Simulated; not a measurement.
Sg2+, 104 electrons, occupied as [Rn] 5f14 6d3 7s1.

Method: scalar-relativistic Kohn-Sham, r2SCAN, spin-unpolarised, spherical densities, finite nucleus; meta-GGA in the generalised Kohn-Sham scheme; Fermi nuclear charge, rms radius 5.97 fm (estimated from 0.836 A^(1/3) + 0.57 fm); computed with a radial shooting solver on a logarithmic mesh with Libxc functionals.

Energy parts (Ry):
| part | energy |
|---|---|
| total | -80916.9848 |
| kinetic | 102520.9339 |
| electron-nucleus | -211423.0045 |
| Hartree | 29212.0061 |
| exchange-correlation | -1226.9204 |

Orbitals (lengths in bohr, moments of r in powers of bohr; r(max) is where P^2 peaks):
orbital  occ.  eigenvalue (Ry)    r(max)
1s          2        -12192.60  0.006074
2s          2        -2420.968   0.03812
2p          6        -1887.034   0.03432
3s          2        -640.5458    0.1093
3p          6        -496.4290    0.1160
3d         10        -398.0922   0.09582
4s          2        -178.3753    0.2424
4p          6        -131.5152    0.2664
4d         10        -93.86303    0.2690
4f         14        -57.36242    0.2286
5s          2        -44.34262    0.4887
5p          6        -29.14568    0.5522
5d         10        -15.82171    0.6104
6s          2         -8.11875     1.001
6p          6         -4.37135     1.217
5f         14         -3.57172    0.7019
7s          1         -1.58788     2.395
6d          3         -1.47792     1.668

The highest occupied level is 6d at -20.108 eV. The density falls to 0.001 e/bohr^3 at r = 4.08 bohr. The electron density at the nucleus is 2.34e+07 e/bohr^3 (large components only). Summed over all electrons, <r^2> = 60.82 bohr^2, which gives a Langevin (diamagnetic) susceptibility term of -48.2 x 10^-6 cm^3/mol.

Timing: the run behind this needed 0.35 s (wall time) on one thread (processor not recorded).
